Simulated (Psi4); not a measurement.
H₃Ga, triplet, at the geometry of the source list (a higher spin typed on purpose: for a closed-shell molecule this is an excited state), with bond 3-1 at 2.2 times its length.

Here is a job for Psi4.
```
memory 2 GB

molecule {
0 3
Ga    0.00000000    0.00000000   -0.00000000
H     0.67000000   -0.43680000    1.34750000
H    -0.69036000    3.32684000   -0.58300000
H    -0.35630000   -1.07550000   -1.08250000
}

set {
  basis def2-tzvp
  reference uhf
  stability_analysis follow
  scf_type pk
}

energy('scf')
print_variables()
```

### Question
What is the computed nuclear repulsion energy (HF/def2-TZVP (Psi4))?

### Answer
26.1293 Eh

### Question
What dipole moment does HF/def2-TZVP give?

### Answer
0.52 D

### Question
Give the total energy at the level HF/def2-TZVP.

### Answer
-1924.8556 Eh

### Question
What is the computed <S^2> (HF/def2-TZVP)?

### Answer
2.005

### Question
Give the number of basis functions at the level HF/def2-TZVP.

### Answer
66

These values belong to the state on which the SCF converged, which isn't shown to be the lowest.
